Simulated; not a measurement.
Reactions of `[CH3][GeH]([NH2])[F]`.

Isolated molecules relaxed with PBE0-D4/def2-TZVP; ΔE leaves out vibrations. CCSD(T)/CBS is the MP2 limit (def2-TZVPP, def2-QZVPP) plus CCSD(T) − MP2 in def2-TZVPP, frozen cores. This one scheme is used for every species. For Ge outer-core shells are correlated without core-valence functions, which leaves a few kJ/mol of doubt a bond. Scalar relativity is left out up to krypton. Each species was taken in one conformer, which may not be the lowest.

(1) Order these by ΔE at CCSD(T)/CBS, lowest first. (Estimate.)
A. `[CH3][GeH]([NH2])[F]` + `CCOBF` → `CC[O][GeH]([CH3])[F]` + `NBF`
B. `[CH3][GeH]([NH2])[F]` + `OCO` → `[NH2][GeH2][F]` + `COCO`
C. `[CH3][GeH]([NH2])[F]` + ethanol → `CC[O][GeH]([CH3])[F]` + NH₃

Largest T1 diagnostic: 0.012, for `CCOBF`.

Results:

(1) C (-28.1 kJ/mol), A (-5.4 kJ/mol), B (+89.0 kJ/mol).

Wall-clock times of runs on species here: PBE0-D4/def2-TZVP vibrational analysis (6 runs), 7.5 s to 2 min each. They ran on 2 to 4 threads of AMD EPYC 7R13 or Arm Neoverse V1 (where recorded). Some shared hosts; development build.
